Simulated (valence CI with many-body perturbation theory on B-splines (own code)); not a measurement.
**Hyperfine factors and g values of Md⁸⁰⁺**

Calculated by valence CI with perturbative core correlation (CI+MBPT): three valence electrons over a frozen Dirac-Fock core [Ar], radial functions for each j: 7 s, 7 p, 8 d, 6 f, 4 g, 1 h, with the one-electron correlation potential Σ1, the two-electron term Σ2, the three-electron term Σ3, Breit, model QED; selected CI, second order for the rest, scaled by the run's own slope (own B-spline code, finite nucleus).

No measured spectrum was set against this ion. As an estimate, large intervals hold to a few tenths of a per cent, small ones and those within an open d or f shell to about a per cent. Excitations out of the core, of the other parity, are not computed and may begin above about 354 eV (a cautious bound); beyond it only levels of the ground parity were kept, without lifetimes. Only levels of the ground parity were solved; by the run's estimate the other parity begins above the list, which can be wrong where configurations are misplaced.

A/g_I is the dipole constant over the nuclear g factor μ/I (μ in nuclear magnetons, uniformly magnetised nucleus), B/Q the quadrupole constant per barn. Both hold the static response of the core; the bare values leave it out. Large factors of s and p1/2 electrons are usually good to 5 to 10 %; those of open d and f shells near neutrality can be off by tens of per cent, and small factors of p3/2, d and f electrons come from cancelling terms and can be off by a factor of two or in sign, in half-filled shells by more. B is blank for J = 1/2, where it vanishes, and for nearly pure S terms. Energies count from the lowest level.

Levels are named by their leading jj configuration (3d3/2^4 stands for four electrons in 3d with j = 3/2), which in mixed levels can hold well under half, so a name can repeat and another be missing. Letters in brackets count levels of one name in rising energy.

| Level | E (Ry) | g | A/g_I (MHz) | A/g_I bare | B/Q (MHz/b) | B/Q bare |
| --- | --- | --- | --- | --- | --- | --- |
| (3d3/2^3) J=3/2 | 0.000 | 0.752 | 337000 | 336000 | -245000 | -246000 |
| (3d3/2^2 3d5/2) J=5/2 [a] | 22.372 | 1.048 | 186000 | 188000 | -135000 | -136000 |
| (3d3/2^2 3d5/2) J=3/2 | 23.020 | 1.130 | 149000 | 151000 | -26800 | -26800 |
| (3d3/2^2 3d5/2) J=9/2 | 23.236 | 1.004 | 215000 | 216000 | 254000 | 253000 |
| (3d3/2^2 3d5/2) J=7/2 | 23.417 | 1.012 | 209000 | 210000 | 111000 | 110000 |
| (3d3/2^2 3d5/2) J=1/2 | 23.602 | 1.741 | -169000 | -162000 |  |  |
| (3d3/2^2 3d5/2) J=5/2 [b] | 26.392 | 1.175 | 127000 | 130000 | 412000 | 412000 |
| (3d3/2 3d5/2^2) J=7/2 [a] | 45.606 | 1.127 | 143000 | 146000 | -55100 | -55500 |
| (3d3/2 3d5/2^2) J=9/2 | 46.085 | 1.111 | 157000 | 159000 | 51500 | 50700 |
| (3d3/2 3d5/2^2) J=3/2 [a] | 46.801 | 1.068 | 184000 | 186000 | -216000 | -216000 |
| (3d3/2 3d5/2^2) J=11/2 | 46.983 | 1.066 | 179000 | 181000 | 461000 | 461000 |
| (3d3/2 3d5/2^2) J=1/2 | 47.110 | 1.551 | -91100 | -85800 |  |  |
| (3d3/2 3d5/2^2) J=5/2 [a] | 47.141 | 1.321 | 37600 | 41200 | 214000 | 214000 |
| (3d3/2 3d5/2^2) J=7/2 [b] | 48.108 | 1.058 | 187000 | 188000 | 93300 | 93900 |
| (3d3/2 3d5/2^2) J=5/2 [b] | 48.312 | 1.056 | 191000 | 193000 | -63900 | -64000 |
| (3d3/2 3d5/2^2) J=3/2 [b] | 50.645 | 0.828 | 312000 | 312000 | 314000 | 315000 |

Cost: the run behind this took 13 s on one thread of Intel Xeon at 2.3 GHz. The host was shared, so the time is rough.
